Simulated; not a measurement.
Question: The mean radii <r> (bohr) of the occupied orbitals of an atom or ion are listed with their occupations. All-electron calculation, scalar-relativistic Kohn-Sham, LB94 model potential, spin-polarised, spherical densities, finite nucleus; Fermi nuclear charge, rms radius of each element as measured or else 0.836 A^(1/3) + 0.57 fm. Program: a radial shooting solver on a logarithmic mesh with Libxc functionals.

| orbital | occ. | <r> |
|---|---|---|
| 1s up | 1 | 0.01431 |
| 1s down | 1 | 0.01431 |
| 2s up | 1 | 0.06012 |
| 2s down | 1 | 0.06012 |
| 2p up | 3 | 0.05552 |
| 2p down | 3 | 0.05552 |
| 3s up | 1 | 0.1551 |
| 3s down | 1 | 0.1551 |
| 3p up | 3 | 0.1585 |
| 3p down | 3 | 0.1585 |
| 3d up | 5 | 0.1439 |
| 3d down | 5 | 0.1439 |
| 4s up | 1 | 0.3380 |
| 4s down | 1 | 0.3380 |
| 4p up | 3 | 0.3626 |
| 4p down | 3 | 0.3626 |
| 4d up | 5 | 0.3772 |
| 4d down | 5 | 0.3772 |
| 4f up | 7 | 0.3775 |
| 4f down | 7 | 0.3775 |
| 5s up | 1 | 0.7111 |
| 5s down | 1 | 0.7112 |
| 5p up | 3 | 0.8016 |
| 5p down | 3 | 0.8020 |
| 5d down | 5 | 0.9534 |
| 5d up | 5 | 0.9526 |
| 6s down | 1 | 1.549 |
| 6s up | 1 | 1.554 |
| 6p up | 3 | 1.867 |
| 6p down | 2 | 1.858 |

Name the element and its charge. Open shells, if any, are filled with parallel spins first.

Answer: Z = 89, actinium, charge +4: Ac4+ in [Hg] 6p5. The 1s radius gives Z: for a bare nucleus <r> = (2 gamma + 1)/(2Z) with gamma = sqrt(1 - (Z/c)^2), 0.01416 bohr for Z = 89, and screening makes it slightly larger (0.01431 here). The occupations add up to 85, and the charge is Z minus that.

The calculation behind this took 0.33 s on one thread (processor not recorded).
